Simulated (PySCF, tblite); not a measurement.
Isomers of C2H9NO2Si2, one GFN2-xTB conformer each. Single-point energies are computed at PBE0/pcSseg-1 (PySCF, gas phase, no added dispersion term), electronic only.

| SMILES | GFN2-xTB relative energy (kcal/mol) |
| --- | --- |
| [SiH3]N[SiH]1OCCO1 | 0.0 |
| C=NC[SiH2][SiH](O)O | 55.7 |
| C=CO[Si@](N)(O)[SiH3] | 45.3 |

Conformers: `[SiH3:1][NH:2][SiH:3]1[O:4][CH2:5][CH2:6][O:7]1` with Si1–N2–Si3–O4 -50°, N2–Si3–O4–C5 132°, Si3–O4–C5–C6 -20°, O4–C5–C6–O7 19°, C5–C6–O7–Si3 -11°; `[CH2:1]=[N:2][CH2:3][SiH2:4][SiH:5]([OH:6])[OH:7]` with C1–N2–C3–Si4 -111°, N2–C3–Si4–Si5 -49°, C3–Si4–Si5–O6 162°, Si4–Si5–O6–H -156°, Si4–Si5–O7–H -36°; `[CH2:1]=[CH:2][O:3][Si@:4]([NH2:5])([OH:6])[SiH3:7]` with C1–C2–O3–Si4 -7°, C2–O3–Si4–N5 179°, O3–Si4–N5–H 179° and 44°, O3–Si4–O6–H 57°.

Task: What does PBE0/pcSseg-1 give for the same structures?

Result: 
```
               SMILES  PBE0/pcSseg-1 E (Eh)  PBE0/pcSseg-1 (kcal/mol)  GFN2-xTB (kcal/mol)  point group
   [SiH3]N[SiH]1OCCO1            -865.30509                       0.0                  0.0           C1
C=CO[Si@](N)(O)[SiH3]            -865.28014                      15.7                 45.3           C1
  C=NC[SiH2][SiH](O)O            -865.25395                      32.1                 55.7           C1
```

Both levels put the same isomer lowest; measured from each level's own lowest isomer, the values differ by up to 29.6 kcal/mol (C=CO[Si@](N)(O)[SiH3]: 45.3 against 15.7). As drawn, the lowest has an N–H bond, which the highest lacks; the highest has a C=N bond, an O–H bond and an Si–Si bond, which the lowest lacks.

Task: Which frontier levels, dipoles and rotational constants go with these structures?

Result: 
```json
{"SMILES": "[SiH3]N[SiH]1OCCO1", "HOMO (eV, PBE0/pcSseg-1)": "-7.62", "LUMO (eV)": "0.49", "dipole (D)": "0.39", "A, B, C (MHz)": "3351, 1178, 1150"}
{"SMILES": "C=CO[Si@](N)(O)[SiH3]", "HOMO (eV, PBE0/pcSseg-1)": "-6.93", "LUMO (eV)": "0.17", "dipole (D)": "1.52", "A, B, C (MHz)": "1933, 1517, 1137"}
{"SMILES": "C=NC[SiH2][SiH](O)O", "HOMO (eV, PBE0/pcSseg-1)": "-7.49", "LUMO (eV)": "-0.70", "dipole (D)": "2.11", "A, B, C (MHz)": "2856, 1137, 907.2"}
```

Task: What happens when harmonic zero-point energies from GFN2-xTB frequencies are added?

Result: 
```
               SMILES  ZPE (kcal/mol)  electronic (kcal/mol)  with ZPE (kcal/mol)
   [SiH3]N[SiH]1OCCO1            70.3                    0.0                  0.0
C=CO[Si@](N)(O)[SiH3]            68.8                   15.7                 14.1
  C=NC[SiH2][SiH](O)O            68.6                   32.1                 30.4
```

The zero-point energies span 1.7 kcal/mol. The order is unchanged.

Task: As an exercise, what shares would exp(−E/RT) give at 2000 K from these electronic energies alone (no entropy, no degeneracies)?

Result: RT = 3.974 kcal/mol: [SiH3]N[SiH]1OCCO1 98.1 %, C=CO[Si@](N)(O)[SiH3] 1.9 %, C=NC[SiH2][SiH](O)O under 0.1 %.

Wall time of the runs with 16 atoms in the input: PBE0/pcSseg-1 NMR shielding in PySCF (3 runs), 20 to 34 s each. They ran on one thread of Arm Neoverse V1 or Arm Neoverse V2. The hosts were shared, so the times are rough.
